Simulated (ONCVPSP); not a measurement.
Pu (Z = 94): one change to an ONCV potential, before and after

ONCVPSP 4.0.1 input, shortened (lines: element, Z, core and valence counts, functional; n l f; lmax; l rc ep ncon nbas qcut; lloc lpopt rc5 dvloc0; l nproj debl; icmod fcfact rcfact), PBE, scalar-relativistic:

```
  Pu 94.00   13    5        4      upf
    1    0    2.00
    2    0    2.00
    2    1    6.00
    3    0    2.00
    3    1    6.00
    3    2   10.00
    4    0    2.00
    4    1    6.00
    4    2   10.00
    4    3   14.00
    5    0    2.00
    5    1    6.00
    5    2   10.00
    5    3    5.00
    6    0    2.00
    6    1    6.00
    6    2    1.00
    7    0    2.00
    3
    0    2.30    0.00    4    8    4.20
    1    1.85    0.00    4    7    5.20
    2    2.90    0.00    3    7    3.90
    3    1.15    0.00    4    7    9.10
    4    5    0.95    4.00
    0    2    2.50
    1    3    2.30
    2    2    2.80
    3    3    0.60
    0    0.00    0.00
```

Change: d: debl 0.4.

Cutoffs: the cutoffs (Ha) at which the residual kinetic energy of the hardest occupied pseudo-wave falls to 1 and 0.1 mHa per electron; they do not see the model core or the augmentation charge, which bear on the density cutoff. Errors are all-electron minus pseudo energies relative to the spin-unpolarised reference configuration.

Question: What does the change do?

Answer: The potential gets neither clearly harder nor softer (136 Ha and 158 Ha → 136 Ha and 158 Ha); both files keep a bound ghost (f, s); the number of tests with a reliable result goes from 4 to 2; the range in which the d phases agree widens (upper end 1.3 → 4.7).

```csv
quantity,base,changed
"cutoff, loose",136 Ha,136 Ha
"cutoff, tight",158 Ha,158 Ha
bound ghosts,"s, f","s, f"
GHOST(+) flags under 300 eV,"p at 4.9 eV, d at 42.1 eV","d at 4.1 eV, p at 4.9 eV"
tests with a reliable result,4 of 4,2 of 4
"error for 5f6 6s2 6p6 6d0 7s2, meV [ΔE -1.83 eV]",-69,-69
"error for 5f6 6s2 6p6 6d0 7s1, meV [ΔE 4.50 eV]",-63,-62
s: phases at 2.34 bohr within 0.05 rad from the reference energy up to (Ha; the scan ends near 5),3.0,3.0
p: phases at 1.87 bohr within 0.05 rad from the reference energy up to (Ha; the scan ends near 5),to the end of the scan,to the end of the scan
d: phases at 2.95 bohr within 0.05 rad from the reference energy up to (Ha; the scan ends near 5),1.3,4.7
f: phases at 1.17 bohr within 0.05 rad from the reference energy up to (Ha; the scan ends near 5),to the end of the scan,to the end of the scan
```

 A true bound ghost makes a file unfit for plane-wave use even where its test errors are small: the radial tests pick states by their node count and pass the ghost by.

The phases are scanned on a grid, which can step over a narrow ghost, so a range of agreement may be shorter than given.

Cost: of two timed runs behind this, the shorter needed 7.2 s of wall time and the longer 7.5 s, on one thread (processor not recorded).
